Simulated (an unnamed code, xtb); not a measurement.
One start, two levels: C3H9B2, drawn as [BH]C[C@H](B)C.

```xyz
14

B      1.4289     1.3441    -1.4436
B      0.9173    -0.1471     1.3763
C     -1.3400    -0.8222     0.3704
C     -0.1840     0.1771     0.2541
C      0.4185     0.1377    -1.1658
H      1.0572     2.4624    -1.3604
H      1.4811    -1.1855     1.3741
H      1.1753     0.6569     2.2025
H     -0.9894    -1.8588     0.1721
H     -1.7897    -0.7807     1.3864
H     -2.1360    -0.5710    -0.3627
H     -0.5926     1.1928     0.4530
H      0.9486    -0.8242    -1.3382
H     -0.3950     0.2184    -1.9183
```
Charge 0, spin multiplicity 2.

With GFN2-xTB as run in xtb the first stationary point (minimum) lies 18.40 kJ/mol below the start; the intended bonds are there; point group C1.

Q: What does PBE-D3(BJ)/def2-TZVP, unrestricted (unnamed code) give from the same start?

A: A different structure: the first stationary point (minimum) lies 124.4 kJ/mol below the start; it rearranges (formed B1–B2, B1–C4); point group C1.
Distances (Å): B1–B2 1.723, B1–C4 1.726, B1–C5 1.525, B1–H6 1.205, B2–C4 1.776, B2–H7 1.210, B2–H8 1.199, C3–C4 1.531, C3–H9 1.097, C3–H10 1.099, C3–H11 1.103, C4–C5 1.564, C4–H12 1.096, C5–H13 1.095 (the first ones only); angles (°): B2–B1–C4 62.0, B2–B1–C5 110.3, B2–B1–H6 110.4, C4–B1–C5 57.1, C4–B1–H6 124.1, C5–B1–H6 129.9, B1–B2–C4 59.1, B1–B2–H7 109.7, B1–B2–H8 123.4, C4–B2–H7 111.1, C4–B2–H8 117.0, H7–B2–H8 120.9, C4–C3–H9 111.4, C4–C3–H10 112.4 (the first ones only). GFN2-xTB: This xTB method has no spin polarisation; the multiplicity only sets the occupations.
PBE-D3(BJ): Another start of this set ends 78.2 kJ/mol lower at this level (bonds 1 B–B, 4 B–C, 4 B–H, 1 C–C, 6 C–H; C1).
PBE-D3(BJ): <S²> = 0.75. Bonds are judged by distance (1.2 times the sum of covalent radii, 1.32 for bridging hydrogen, 1.5 where pieces are held stiffly; atoms across a flat four-ring of two O, N, S or halogen bridges, and doubly bridged s-block atoms, are not joined).
